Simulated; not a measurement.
Reactions of `C#CC[SiH3]`.

Computed with an electronic-structure code on PBE0-D4/def2-TZVP structures; ΔE is electronic, products minus reactants. CCSD(T)/CBS is the MP2 limit (def2-TZVPP, def2-QZVPP) plus CCSD(T) − MP2 in def2-TZVPP, frozen cores. This one scheme is used for every species. DFT in def2-TZVPP. Triplets are unrestricted, without spin–orbit coupling. For Ge outer-core shells are correlated without core-valence functions, which leaves a few kJ/mol of doubt a bond. Scalar relativity is left out up to krypton. Each species was taken in one conformer, which may not be the lowest.

```tsv
reaction	r2SCAN-D4 (kcal/mol)	ωB97M-V (kcal/mol)
`C#CC[SiH3]` + `[OH][Ge][F]` → `[F][Ge][O][SiH3]` + `C#CC`	-23.5	-23.7
`C#CC[SiH3]` + `C=CCN` → `C=CCN[SiH3]` + `C#CC`	-13.5	-13.5
`C#CC[SiH3]` + `NC(O)O` → `NC(O)O[SiH3]` + `C#CC`	-20.8	-21.0
`C#CC[SiH3]` + `N=C[O][AlH2]` → `[AlH2][O]/C=N\[SiH3]` + `C#CC`	-12.3	-12.0
`C#CC[SiH3]` + `[CH3][GeH2][CH3]` → `C#[C][GeH]([CH3])[CH3]` + `C[SiH3]`	-10.9	-11.4
`C#CC[SiH3]` + `FC(F)Cl` → `FC(F)(Cl)C[SiH3]` + `C#C`	0.8	-0.4
`C#CC[SiH3]` → `C#CC` + `[SiH2]`	59.8	54.1
`C#CC[SiH3]` + `CN[SiH2]F` → `C#CN(C)[SiH2]F` + `C[SiH3]`	4.4	5.5
`C#CC[SiH3]` → `C#C[SiH3]` + `[CH2]` (triplet)	95.2	101.0
`C#CC[SiH3]` + `C=CS` → `C=CSC[SiH3]` + `C#C`	7.7	6.8
```

Q: Give the CCSD(T)/CBS values in the same order. (Estimate.)

A: The calculation gave: -24.3, -13.4, -20.8, -11.8, -12.3, -0.5, 55.2, 6.3, 99.5, 5.9 kcal/mol.

Largest T1 diagnostic: 0.015, for `[OH][Ge][F]`.

Wall times of runs on species here (3 to 14 atoms): PBE0-D4/def2-TZVPP single point (23 runs), 0.25 to 9 s each on 2 to 4 threads, plus one NVIDIA H100 GPU for one of the runs; PBE0-D4/def2-TZVP vibrational analysis (17 runs), 0.9 s to 4.2 min each on 2 to 4 threads. They ran on various AMD EPYC, Arm Neoverse and Intel Xeon processors (where recorded). Some hosts and some GPUs were shared with other jobs. The program was a development build.
